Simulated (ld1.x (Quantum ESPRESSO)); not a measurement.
# Th (Z = 90): TM pseudisation with LDA (PZ), scalar-relativistic reference atom.

ld1.x (Quantum ESPRESSO) 7.5 was run on this input:

```
&input
   title='Th', zed=90., rel=1, dft='PZ', iswitch=3,
   config='[Rn] 5f0 6d2 7s2 7p0',
   nld=4, rlderiv=4.10, eminld=-4.0, emaxld=5.0, deld=0.02
 /
 &inputp
   pseudotype=2, tm=.true., lloc=0,
   nlcc=.true., rcore=0.60,
   file_pseudopw='Th.UPF', file_wfcaegen='ae.wfc', file_wfcncgen='nc.wfc', file_beta='beta', file_chi='chi'
 /
4
6P  2  1   6.00   0.00  2.75  2.75  0.0
6D  3  2   2.00   0.00  3.55  3.55  0.0
5F  4  3   0.00   0.00  1.25  1.25  0.0
7S  1  0   2.00   0.00  3.80  3.80  0.0
 &test
   configts(1)='5f0 6p6 6d2 7s2 7p0'
 /
```

Command:

```bash
ld1.x < Th.in > Th.out
```

Resulting log (shortened: banner, matrices, multipoles, cross overlaps and the repeated all-electron block are left out):

```
Program LD1 v.7.5
     --------------------------- All-electron run ----------------------------

     Th
     scalar relativistic calculation

     atomic number is 90.00
     dft =PZ   lsd =0 sic =0 latt =0  beta=0.20 tr2=1.0E-14
     Exchange-correlation= PZ
                           (   1   1   0   0   0   0   0)
     mesh =1289 r(mesh) =  99.50325 a.u. xmin = -7.00 dx = 0.01250
     1 Ry =  13.60569312 eV, c = 137.03599908

     n l     nl                  e(Ry)          e(Ha)          e(eV)
     1 0     1S 1( 2.00)     -8083.4838     -4041.7419   -109981.4004
     2 0     2S 1( 2.00)     -1499.0404      -749.5202    -20395.4837
     2 1     2P 1( 6.00)     -1254.3374      -627.1687    -17066.1291
     3 0     3S 1( 2.00)      -375.6835      -187.8417     -5111.4342
     3 1     3P 1( 6.00)      -307.4057      -153.7029     -4182.4677
     4 0     4S 1( 2.00)       -94.3935       -47.1968     -1284.2896
     4 1     4P 1( 6.00)       -72.0769       -36.0384      -980.6559
     3 2     3D 1(10.00)      -246.2382      -123.1191     -3350.2412
     5 0     5S 1( 2.00)       -20.8263       -10.4131      -283.3560
     5 1     5P 1( 6.00)       -14.0045        -7.0023      -190.5413
     4 2     4D 1(10.00)       -48.9803       -24.4902      -666.4114
     6 0     6S 1( 2.00)        -3.3929        -1.6965       -46.1630
     5 2     5D 1(10.00)        -6.6857        -3.3429       -90.9639
     4 3     4F 1(14.00)       -24.2343       -12.1171      -329.7244
     6 1     6P 1( 6.00)        -1.7254        -0.8627       -23.4759
     5 3     5F 1( 0.00)        -0.2931        -0.1465        -3.9874
     6 2     6D 1( 2.00)        -0.2360        -0.1180        -3.2114
     7 0     7S 1( 2.00)        -0.3361        -0.1681        -4.5732
     7 1     7P 1( 0.00)        -0.0983        -0.0491        -1.3369

     final scf error:  5.3E-15 reached in  32 iterations

     Etot =  -52868.530616 Ry,  -26434.265308 Ha, -719313.003428 eV

     Ekin =   61681.628240 Ry,   30840.814120 Ha,  839221.305160 eV
     Encl = -133416.667677 Ry,  -66708.333839 Ha,-1815226.237906 eV
     Eh   =   19746.917358 Ry,    9873.458679 Ha,  268670.497694 eV
     Exc  =    -880.408537 Ry,    -440.204268 Ha,  -11978.568376 eV

     normalization and overlap integrals

     s(1S/1S) =  1.000000  <r> =   0.0141  <r2> =    0.0003  r(max) =   0.0084
     s(2S/2S) =  1.000000  <r> =   0.0592  <r2> =    0.0042  r(max) =   0.0498
     s(2P/2P) =  1.000000  <r> =   0.0549  <r2> =    0.0037  r(max) =   0.0423
     s(3S/3S) =  1.000000  <r> =   0.1528  <r2> =    0.0267  r(max) =   0.1405
     s(3P/3P) =  1.000000  <r> =   0.1566  <r2> =    0.0285  r(max) =   0.1441
     s(4S/4S) =  1.000000  <r> =   0.3318  <r2> =    0.1242  r(max) =   0.3167
     s(4P/4P) =  1.000000  <r> =   0.3567  <r2> =    0.1445  r(max) =   0.3371
     s(3D/3D) =  1.000000  <r> =   0.1422  <r2> =    0.0236  r(max) =   0.1165
     s(5S/5S) =  1.000000  <r> =   0.6968  <r2> =    0.5425  r(max) =   0.6621
     s(5P/5P) =  1.000000  <r> =   0.7848  <r2> =    0.6911  r(max) =   0.7318
     s(4D/4D) =  1.000000  <r> =   0.3709  <r2> =    0.1583  r(max) =   0.3371
     s(6S/6S) =  1.000000  <r> =   1.5311  <r2> =    2.6170  r(max) =   1.4017
     s(5D/5D) =  1.000000  <r> =   0.9291  <r2> =    0.9804  r(max) =   0.8396
     s(4F/4F) =  1.000000  <r> =   0.3703  <r2> =    0.1610  r(max) =   0.2975
     s(6P/6P) =  1.000000  <r> =   1.8761  <r2> =    3.9585  r(max) =   1.6698
     s(5F/5F) =  1.000000  <r> =   1.5980  <r2> =    3.2040  r(max) =   1.1476
     s(6D/6D) =  1.000000  <r> =   3.1448  <r2> =   11.6752  r(max) =   2.4295
     s(7S/7S) =  1.000000  <r> =   4.0393  <r2> =   18.3962  r(max) =   3.4910
     s(7P/7P) =  1.000000  <r> =   5.8437  <r2> =   38.9934  r(max) =   4.8924

     ------------------------ End of All-electron run ------------------------

     --------------------- Generating NC pseudopotential ---------------------

      Generating local pot.: lloc=0, matching radius rcloc =   3.8000

      Computing core charge for nlcc:

       r > 0.61 : true rho core
       r < 0.61 : rho core = a sin(br)/r    a=  78.37  b=   3.67

      Integrated core pseudo-charge :  31.19

      Wfc   6P  rcut= 2.719  Using Troullier-Martins method

      Wfc   6D  rcut= 3.579  Using Troullier-Martins method

      Wfc   5F  rcut= 1.253  Using Troullier-Martins method

     ------------------- End of pseudopotential generation -------------------

     Computing logarithmic derivative in   4.08148
     Computing logarithmic derivative in   4.08148
     Computing the partial wave expansion
       no projector for channel:   0
     R is outside the sphere for l=    1 j= 0.00
     R is outside the sphere for l=    2 j= 0.00
     R is outside the sphere for l=    3 j= 0.00

     ---------------------- Testing the pseudopotential ----------------------

     Th
     scalar relativistic calculation

     atomic number is 90.00   valence charge is 10.00
     dft =PZ   lsd =0 sic =0 latt =0  beta=0.20 tr2=1.0E-14
     mesh =1289 r(mesh) =  99.50325 xmin = -7.00 dx = 0.01250

     n l     nl             e AE (Ry)        e PS (Ry)    De AE-PS (Ry)
     4 3     5F   1( 0.00)       -0.29307       -0.29295       -0.00012
     2 1     6P   1( 6.00)       -1.72545       -1.72545        0.00000
     3 2     6D   1( 2.00)       -0.23603       -0.23603        0.00000
     1 0     7S   1( 2.00)       -0.33612       -0.33612        0.00000
     3 1     7P   1( 0.00)       -0.09826       -0.07755       -0.02070  !

     eps = 7.0E-15  iter = 10

     Etot =  -52868.530616 Ry,  -26434.265308 Ha, -719313.003428 eV
     Etotps =  -131.953177 Ry,     -65.976589 Ha,   -1795.314439 eV

     Ekin =      12.589908 Ry,       6.294954 Ha,     171.294431 eV
     Encl =     -61.063590 Ry,     -30.531795 Ha,    -830.812460 eV
     Ehrt =      36.127464 Ry,      18.063732 Ha,     491.539186 eV
     Ecxc =     -94.780023 Ry,     -47.390011 Ha,   -1289.547905 eV
     (Ecc =     -85.549927 Ry,     -42.774963 Ha,   -1163.966051 eV)
     Epseu=     -24.826937 Ry,     -12.413469 Ha,    -337.787691 eV

     ---------------------- End of pseudopotential test ----------------------
```

Generation and configuration tests took about 3.1 s on one core of a shared server CPU.
